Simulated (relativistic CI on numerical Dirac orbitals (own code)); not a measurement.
Radial parameters of Rn⁸²⁺

These numbers are calculated, not measured: Dirac-Coulomb-Breit CI, separate exchange-only KLI orbitals for each configuration, model QED (radiative potential, 1s self-energy scaled to tabulated hydrogen-like ionisation energies), unscaled Slater integrals (own radial code, finite nucleus).

Slater integrals F^k, G^k are unscaled and averaged over j, outside the closed core 1s2; ζ comes from projecting the Hamiltonian with its Breit term on Σ l·s of the shell.

- 2s2p: G^1(2s,2p) = 1.8562e+06, ζ(2p) = 1.6065e+07 cm⁻¹; <r>(2s) = 0.06014, <r^2>(2s) = 0.004334, <r>(2p) = 0.05444, <r^2>(2p) = 0.003638 (bohr units).
- 2p²: F^2(2p,2p) = 1.7024e+06, ζ(2p) = 1.6042e+07 cm⁻¹; <r>(2p) = 0.05448, <r^2>(2p) = 0.003643 (bohr units).
- 2p3s: ζ(2p) = 1.6199e+07, G^1(2p,3s) = 192930 cm⁻¹; <r>(2p) = 0.05433, <r^2>(2p) = 0.003623, <r>(3s) = 0.1421, <r^2>(3s) = 0.02321 (bohr units).

Averages of the first 10 configurations, taken without configuration mixing, which lowers the lowest level and can move excited configurations by several eV; other configurations of the list can lie among them:

| Configuration | Parity | States | Average energy above the lowest level (eV) |
| --- | --- | --- | --- |
| 2s² | even | 1 | 11.8 |
| 2s2p | odd | 12 | 2252.9 |
| 2p² | even | 15 | 4571.3 |
| 2p3s | odd | 12 | 17985.3 |
| 2p3p | even | 36 | 18658.9 |
| 2s3s | even | 4 | 15707.9 |
| 2s3p | odd | 12 | 16389.8 |
| 2s3d | even | 20 | 16862.8 |
| 2s4s | even | 4 | 21030.5 |
| 2s4p | odd | 12 | 21312.9 |

Time and hardware: the run behind this needed 0.83 s on one thread (processor not recorded).
